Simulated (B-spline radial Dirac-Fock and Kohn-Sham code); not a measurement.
## X-ray lines that fill the 1s vacancy in Cm³⁺

System: Cm³⁺ in the configuration [Rn] 5f7.

Calculated with a radial B-spline solver, using a relativistic independent-particle model: LDA orbitals of the hole state, radiative multipoles to third order, Auger rates from the Coulomb interaction with a continuum orbital, Dirac-Fock energies.

```
line  multipole  energy (eV)  rate (s⁻¹)  share (%)
K-L1         M1     103697.7    2.60e+14      0.159
K-L2         E1     104577.5    4.93e+16       30.1
K-L3         E1     109259.9    7.74e+16       47.3
K-M1         M1     121884.2    8.37e+13     0.0512
K-M2         E1     122282.9    8.88e+15       5.42
K-M3         E1     123382.9    1.77e+16       10.8
K-M4         E2     124002.7    3.45e+14      0.211
K-M5         E2     124217.6    3.84e+14      0.235
K-N1         M1     126538.2    2.49e+13     0.0152
K-N2         E1     126720.8    2.25e+15       1.37
K-N3         E1     127016.2    4.67e+15       2.86
K-N4         E2     127305.4    1.05e+14     0.0640
K-N5         E2     127358.9    1.17e+14     0.0716
K-O2         E1     127915.4    5.66e+14      0.346
K-O3         E1     127987.8    1.17e+15      0.717
K-O4         E2     128100.5    2.33e+13     0.0142
K-O5         E2     128111.4    2.58e+13     0.0158
K-P2         E1     128199.7    1.04e+14     0.0633
K-P3         E1     128212.5    2.00e+14      0.122
```

The listed lines hold 100.0 % of the radiative rate. The radiative width is 108 eV in the length form and 110 eV in the velocity form; the two differ because the transition energies are not eigenvalue differences of the potential that gave the orbitals. Kα2/Kα1 is 0.637 and Kβ/Kα is 0.289.
